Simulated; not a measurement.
## Match the barriers

Saddle point of CH$_{6}$BClO$_{2}$, closed shell (BH₂ClO₂ ([OH][B]([OH])[Cl]) + CH₄ → CH₅BO₂ ([CH3][B]([OH])[OH]) + HCl; bonds formed: B1–C6, Cl2–H5; bonds broken: B1–Cl2, H5–C6), PBE0-D4/def2-TZVP structure:

```
11
angstrom
B -0.4066 0.3734 0.1850
Cl 1.1380 1.7278 -0.8876
O -1.4982 0.4430 -0.6298
O -0.4343 0.6839 1.5046
H 0.9300 0.1534 -0.3887
C 0.6083 -1.0658 -0.0150
H -1.2871 0.5751 -1.5565
H -1.0600 1.3879 1.6944
H 0.6960 -1.5128 -1.0036
H -0.2001 -1.5738 0.5194
H 1.5140 -1.1920 0.5776
```

Computed with an electronic-structure code (basis: def2-TZVPP, with def2-QZVPP for the basis limit); correlated methods freeze the cores. Extrapolation: Hartree–Fock as exp(−7.88 √X), correlation as X^−2.97. Four methods, as single points on the PBE0-D4 structures, gave these electronic barriers from the start structure: 204.2, 219.9, 239.4, 312.6 kJ/mol.

Problem. The methods were, in alphabetical order, HF, MP2, PBE-D4, PBE0-D4. Which gave which? (A judgement: the text doesn't fix the answer.)

Solution. By the calculation: PBE-D4 204.2; PBE0-D4 219.9; MP2 239.4; HF 312.6 kJ/mol. For comparison, CCSD(T) at an estimated basis limit (MP2 extrapolated from triple and quadruple zeta, plus CCSD(T) − MP2 in triple zeta) gives 242.0 kJ/mol.

T1 diagnostic: at most 0.012.

Labels in which every atom is bracketed show which atoms are joined, not bond orders.

For scale, one of the runs: CCSD(T)/def2-TZVPP, 250 basis functions, launched by `dft run in.yaml --threads 8 --pin off --events-out ev --progress --plain --max-ram 19148MiB`. Hardware: 8 CPU threads of an Arm Neoverse V1, shared host. Wall time 100 s; peak host memory 5.6 GiB.
